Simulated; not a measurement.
Clusters of 8 atoms, binary: gap (eV) at several levels, gas phase, relaxed structures. Clusters are the lowest isomers that short searches found in that spin, judged at the geometry's level. Core potentials for Te, Zr in the def2 sets, no spin–orbit coupling. HOMO and LUMO are taken over both spins. Singlets are spin-restricted. The structures are stationary points that may keep the symmetry of their start. Remarks come from the PBE and PBE0 runs and from stability tests at other levels; not every state was tested.

```json
{"species": "Si3C5", "state": "singlet", "geometry": "PBE-D4/def2-SVP", "PBE-D4/def2-TZVP": "1.88", "r2SCAN-D4/def2-TZVP": "2.14", "PBE0-D4/def2-SVP": "3.79", "PBE0-D4/def2-TZVP": "3.69", "remarks": "–"}
{"species": "BC7", "state": "doublet", "geometry": "PBE-D4/def2-SVP", "PBE-D4/def2-TZVP": "0.86", "r2SCAN-D4/def2-TZVP": "1.54", "PBE0-D4/def2-SVP": "2.79", "PBE0-D4/def2-TZVP": "2.79", "remarks": "–"}
{"species": "Si5Te3", "state": "singlet", "geometry": "PBE-D4/def2-SVP", "PBE-D4/def2-TZVP": "1.61", "r2SCAN-D4/def2-TZVP": "1.78", "PBE0-D4/def2-SVP": "2.95", "PBE0-D4/def2-TZVP": "2.93", "remarks": "–"}
{"species": "Zr4P4", "state": "singlet", "geometry": "PBE-D4/def2-SVP", "PBE-D4/def2-TZVP": "0.81", "r2SCAN-D4/def2-TZVP": "0.95", "PBE0-D4/def2-SVP": "2.08", "PBE0-D4/def2-TZVP": "2.08", "remarks": "restricted SCF unstable in HF"}
{"species": "Ca5Si3⁺", "state": "doublet", "geometry": "PBE-D4/def2-SVP", "PBE-D4/def2-TZVP": "0.49", "r2SCAN-D4/def2-TZVP": "0.69", "PBE0-D4/def2-SVP": "1.54", "PBE0-D4/def2-TZVP": "1.54", "remarks": "–"}
{"species": "SiB7", "state": "doublet", "geometry": "PBE-D4/def2-SVP", "PBE-D4/def2-TZVP": "0.81", "r2SCAN-D4/def2-TZVP": "1.23", "PBE0-D4/def2-SVP": "2.38", "PBE0-D4/def2-TZVP": "2.40", "remarks": "–"}
{"species": "Si5Ge3", "state": "singlet", "geometry": "r2SCAN-D4/def2-SVP", "PBE-D4/def2-TZVP": "1.40", "r2SCAN-D4/def2-TZVP": "1.56", "PBE0-D4/def2-SVP": "2.73", "PBE0-D4/def2-TZVP": "2.71", "remarks": "–"}
{"species": "As6P2", "state": "singlet", "geometry": "PBE-D4/def2-SVP", "PBE-D4/def2-TZVP": "1.68", "r2SCAN-D4/def2-TZVP": "1.83", "PBE0-D4/def2-SVP": "3.16", "PBE0-D4/def2-TZVP": "3.11", "remarks": "restricted SCF unstable in HF"}
```

Estimate the column for PBE-D4/def2-SVP.

Si3C5 1.94; BC7 0.86; Si5Te3 1.63; Zr4P4 0.81; Ca5Si3⁺ 0.49; SiB7 0.80; Si5Ge3 1.41; As6P2 1.72.

Wall time of the runs with 8 atoms in the input, where recorded: PBE-D4/def2-SVP single point (15 runs), 1.5 to 31 s each on 4 to 6 threads; PBE-D4/def2-TZVP single point (15 runs), 2.2 to 24 s each on 4 to 6 threads; PBE0-D4/def2-SVP single point (15 runs), 2 to 46 s each on 4 to 6 threads; PBE0-D4/def2-TZVP single point (13 runs), 3.1 to 48 s each on 4 to 6 threads; PBE-D4/def2-SVP relaxation (7 runs), 5.5 s to 4.8 min each on 4 to 6 threads; r2SCAN-D4/def2-TZVP single point (12 runs), 7.5 s to 2.2 min each on 4 to 6 threads; r2SCAN-D4/def2-SVP relaxation, 43 s on 4 threads. They ran on various Arm Neoverse and Intel Xeon processors. The times give a sense of scale, and aren't a controlled comparison. The hosts were shared, and the program was a development build.
